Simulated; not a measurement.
The gradient vanishes at this geometry of C3H10Si (point group Cs).

```xyz
14

C     -0.8045     0.4258     0.3761
Si     0.6477    -0.4653    -0.4157
C      2.2923     0.1769     0.2102
C     -2.1671    -0.0655    -0.1050
H     -0.6960     1.4983     0.1773
H     -0.7224     0.3127     1.4632
H      0.5750    -0.2989    -1.8974
H      0.5387    -1.9268    -0.1318
H      2.3790     0.0429     1.2914
H      3.1227    -0.3534    -0.2616
H      2.4058     1.2415    -0.0086
H     -2.2793     0.0646    -1.1846
H     -2.9856     0.4757     0.3771
H     -2.3060    -1.1284     0.1094
```
Charge 0, spin multiplicity 1.

Q: A frequency calculation with PBE0/def2-TZVP, restricted follows. What does it show?

A: Minimum. Vibrational wavenumbers (cm⁻¹): 77, 147, 156, 211, 288, 465, 569, 630, 717, 745, 771, 881, 902, 955, 985, 989, 1050, 1260, 1262, 1276, 1406, 1444, 1452, 1452, 1493, 1498, 2191, 2193, 3037, 3042, 3050, 3077, 3110, 3116, 3133, 3136. Another start of this set ends 53.1 kJ/mol lower at this level (C[SiH](C)C; C3v).
